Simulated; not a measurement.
Hf, charge +2, triplet (a state made from the parent by changing its charge; the spin is typed, not shown lowest) (core potentials on Hf).

Input for the program:
Input:
```yaml
crystal:
  periodic: [false, false, false]
  atoms:
    - {symbol: Hf, position_ang: [0.00000000, 0.00000000, 0.00000000]}
basis:
  gaussian:
    orbitals: def2-SVP
hamiltonian:
  xc: b3lyp
total_charge: 2
magnetization: {spin_polarized: false, initial_magnetization: 2}
```

Task: What does this run give for the total energy, number of basis functions, <S^2>?

Result: 
```
Quantity                        Result
-------------------------  -----------
total energy               -47.0877 Eh
number of basis functions           32
<S^2>                            2.000
```
